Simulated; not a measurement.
Results of a calculation; reference values are marked as such.
All-electron atom: Gd2+ in [Xe] 4f7 5d1.

Level of theory: Dirac Kohn-Sham, PBE, spin-unpolarised, spherical densities, finite nucleus; open shells fill j = l - 1/2 first; Fermi nuclear charge, rms radius 5.1569 fm (a radial shooting solver on a logarithmic mesh with Libxc functionals).

Energy parts (eV):
part                      energy
total                 -306907.17
kinetic                334626.77
electron-nucleus      -753063.37
Hartree                118318.68
exchange-correlation    -6789.25

Orbitals (lengths in bohr, moments of r in powers of bohr):
orbital  occ.  eigenvalue (eV)      <r^2>      <r>  small-component weight
1s1/2       2        -50055.70  0.0006550  0.02191                5.68e-02
2s1/2       2        -8271.956    0.01022  0.09275                1.26e-02
2p1/2       2        -7855.807   0.007417  0.07746                1.26e-02
2p3/2       4        -7159.962   0.008652  0.08430                1.17e-02
3s1/2       2        -1844.073    0.06815   0.2440                3.98e-03
3p1/2       2        -1663.603    0.06349   0.2336                3.92e-03
3p3/2       4        -1520.868    0.07056   0.2467                3.66e-03
3d3/2       4        -1209.064    0.05634   0.2187                3.54e-03
3d5/2       6        -1177.968    0.05831   0.2228                3.47e-03
4s1/2       2        -382.1943     0.3452   0.5529                1.26e-03
4p1/2       2        -311.9141     0.3632   0.5648                1.19e-03
4p3/2       4        -280.1636     0.4018   0.5943                1.10e-03
4d3/2       4        -164.3451     0.4609   0.6302                9.32e-04
4d5/2       6        -158.6058     0.4761   0.6406                9.07e-04
5s1/2       2         -63.2780      1.997    1.333                2.70e-04
5p1/2       2         -43.9352      2.517    1.490                2.15e-04
5p3/2       4         -39.5653      2.837    1.582                1.92e-04
4f5/2       6         -22.5956     0.9613   0.8574                5.36e-04
4f7/2       1         -21.8416     0.9916   0.8697                5.26e-04
5d3/2       1         -15.3228      6.434    2.346                8.64e-05
5d5/2       0         -14.9654      6.699    2.395                8.29e-05

The highest occupied level is 5d3/2 at -15.323 eV. The density falls to 0.001 e/bohr^3 at r = 3.69 bohr. The electron density at the nucleus is 6.285e+05 e/bohr^3.

The calculation behind this took 0.17 s (wall time) on one thread (processor not recorded).
